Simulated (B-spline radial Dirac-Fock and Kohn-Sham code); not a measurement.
# X-ray form factors of einsteinium in several charge states

The computed values come from a B-spline atomic structure program: relativistic Hartree-Fock (Dirac-Fock) wave functions, averaged over the configuration.

Configurations: Es³⁹⁺ [Kr] 4d10 4f14; Es⁴²⁺ [Kr] 4d10 4f11; Es⁴³⁺ [Kr] 4d10 4f10. The first column is f₀ of Es³⁹⁺, the others are differences from it.

```csv
s (Å⁻¹),Es³⁹⁺,Δ Es⁴²⁺,Δ Es⁴³⁺
0,60.000,-3.000,-4.000
0.05,59.932,-2.992,-3.990
0.1,59.729,-2.969,-3.959
0.15,59.392,-2.931,-3.909
0.2,58.926,-2.878,-3.839
0.25,58.334,-2.811,-3.752
0.3,57.622,-2.731,-3.647
0.35,56.797,-2.640,-3.527
0.4,55.866,-2.537,-3.393
0.45,54.838,-2.426,-3.246
0.5,53.722,-2.307,-3.089
0.6,51.263,-2.051,-2.752
0.7,48.572,-1.781,-2.396
0.8,45.729,-1.509,-2.036
0.9,42.815,-1.245,-1.686
1,39.903,-0.997,-1.356
1.1,37.057,-0.772,-1.056
1.2,34.330,-0.573,-0.790
1.4,29.386,-0.261,-0.370
1.6,25.262,-0.060,-0.095
```
